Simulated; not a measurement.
Species: the zirconium ion Zr+. Configuration: [Kr] 4d2 5s1 (the NIST ground configuration). Calculated with a radial shooting solver on a logarithmic mesh with Libxc functionals: scalar-relativistic Kohn-Sham, revPBE, spin-polarised, spherical densities, finite nucleus; open shells are filled with parallel spins first (spin-orbit coupling, left out, can overturn this in heavy ions); Fermi nuclear charge, rms radius 4.2694 fm.

Local quantities along the radius. ELF = 1/(1 + alpha^2) is the electron localisation function; alpha = (tau - tau_W)/tau_unif compares the Pauli kinetic energy density with that of the uniform gas (summed over spins). tau is taken from the large components.

```
   r/bohr * ELF (the largest magnitude, 1, reaches the edge; | marks zero)
 0.001941 |                                                      *
  0.00261 |                                                      *
 0.003508 |                                                      *
 0.004717 |                                                      *
 0.006342 |                                                      *
 0.008527 |                                                      *
  0.01146 |                                                      *
  0.01541 |                                                      *
  0.02072 |                                                     *
  0.02786 |                                                 *
  0.03746 |                                  *
  0.05036 |                 *
  0.06717 |                   *
   0.0903 |                                  *
   0.1214 |                                          *
   0.1632 |                                *
   0.2195 |              *
   0.2951 |                          *
   0.3967 |                                         *
   0.5334 |                                     *
   0.7171 |             *
   0.9641 |                    *
    1.296 |                                          *
    1.743 |                                *
    2.324 |               *
    3.125 |                   *
    4.201 |                         *
    5.649 |              *
    7.595 | *
    10.21 *
```

On this mesh the ELF has minima near r = 0.058, 0.22, 0.83, 2.7 bohr, which separate the shells, and maxima near 0.12 (0.78), 0.46 (0.77), 1.3 (0.78), 4.2 (0.47).

Time and hardware: the calculation behind this took 0.2 s (wall time) on one thread of Arm Neoverse V2. The host was shared with other jobs.
